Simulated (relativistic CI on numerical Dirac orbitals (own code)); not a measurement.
**Electric-dipole transitions in Fr⁷⁺**

Method of calculation: Dirac-Coulomb-Breit CI, KLI orbitals optimised for each configuration, model QED (radiative potential, 1s self-energy scaled to tabulated hydrogen-like ionisation energies), unscaled Slater integrals (own radial code, finite nucleus).

Configurations in the expansion (outside the closed core [Xe] 4f14): 5d10 6s2, 5d10 6s 6p, 5d10 6s 6d, 5d10 6s 5f, 5d10 6s 6f, 5d9 6s2 5f, 5d10 6p 6d, 5d10 6s 6g, 5d10 6s 7s, 5d9 6s2 6p, 5d10 6p2, 5d9 5f 6p2, 5d10 5f2, 5d9 5f3, 5d10 6d2, 5d9 5f 6d2. Double excitations out of closed p, d and f shells are left out; levels of such configurations are missing from the list, as are those of other unlisted configurations, and high levels can miss mixing partners. These lack a partner that the ground configuration has and come out too high: 5d9 6s2 6p.

```csv
λ vac (Å),Lower,Upper,A (s⁻¹),log gf,S velocity/length
129.40,5d10 6s2 1S_0 [1],5d9 6s2 5f 1P°_1 [94],2.38e+12,1.25,0.54
206.48,5d10 6s2 1S_0 [1],5d9 6s2 6p 1P°_1 [31],5.96e+10,0.06,0.66
283.02,5d10 6s 5f 3F°_4 [11],5d10 6s 6g 3G_5 [80],2.06e+10,0.43,0.91
401.25,5d10 6s 6p 3P°_0 [2],5d10 6s 6d 3D_1 [14],1.88e+10,0.13,0.89
411.45,5d10 6s 6p 3P°_2 [4],5d10 6s 7s 3S_1 [19],1.96e+10,0.17,0.78
416.01,5d10 6s 6p 3P°_1 [3],5d10 6s 6d 3D_2 [13],2.57e+10,0.52,1.07
444.47,5d10 6p2 3P_0 [6],5d10 6p 6d 3D°_1 [29],2.33e+10,0.32,0.77
446.58,5d10 6p2 1D_2 [7],5d10 6s 6f 1F°_3 [38],1.18e+10,0.39,0.69
486.58,5d10 6s 6p 1P°_1 [5],5d10 6s 6d 1D_2 [18],3.97e+10,0.85,1.19
503.32,5d10 6s 6p 3P°_2 [4],5d10 6s 6d 3D_3 [16],2.21e+10,0.77,0.87
510.86,5d10 6s 6p 3P°_2 [4],5d10 6s 6d 3D_2 [15],1.50e+10,0.47,1.27
528.13,5d10 6s 6d 3D_2 [13],5d10 6s 6f 3F°_3 [44],2.57e+10,0.88,0.84
537.03,5d10 6s 6d 3D_1 [14],5d10 6s 6f 3F°_2 [42],2.28e+10,0.69,0.87
541.10,5d10 6s 6d 3D_2 [15],5d10 6p 6d 3P°_2 [45],1.96e+10,0.63,0.82
545.85,5d10 6s 6d 3D_3 [16],5d10 6s 6f 3F°_4 [46],3.23e+10,1.11,0.89
548.24,5d10 6s2 1S_0 [1],5d10 6s 6p 1P°_1 [5],1.23e+10,0.22,0.53
559.13,5d10 6s 6d 3D_2 [15],5d10 6s 6f 1F°_3 [40],1.06e+10,0.54,0.75
561.52,5d10 6p2 3P_1 [8],5d10 6p 6d 3P°_2 [27],8.64e+09,0.31,0.69
581.32,5d10 6s 6d 1D_2 [18],5d10 6p 6d 1F°_3 [47],3.52e+10,1.10,0.87
584.06,5d10 6p 6d 1F°_3 [47],5d10 6d2 1G_4 [91],1.90e+10,0.94,1.81
```

Terms are leading LS components. Brackets give the number of a level in order of energy, since labels repeat. The list gives strong lines, with weight on those to low levels, among the lowest 97 of 1500 levels, so that lines to higher ones, which can be the strongest, are missing. Levels whose partners in the same complex of configurations lie outside the list can be far off, and so can their lines. Rates are taken at the computed energies, electric ones in the length gauge. A velocity-to-length ratio far from 1 marks an uncertain rate.

At this charge configurations can still be misplaced by up to about 7 % of their energy. Levels and lines within the n = 5 or 6 shells can be off by up to 10 % or somewhat more, and those that change n by about 2 %, since core polarisation is missing. Levels that differ in their count of f electrons can be misplaced by several ten thousand cm⁻¹, since the correlation energy of f electrons is missing or only estimated; rates across such gaps can be off by orders of magnitude.

(1) From the table, what is the radiative lifetime of 5d9 6s2 5f 1P°_1?

## Answers

(1) The listed rates from this level add up to about 2.38e+12 s⁻¹, 100 % of its decay; with all channels τ = 4.20e-13 s.

LS names give the leading component of a level, which can be under half, so a name can repeat, a term be missing and a line seem to break the LS rules.

The calculation behind this took 2.4 s on one thread of Arm Neoverse V1. The host was shared, so the time is rough.
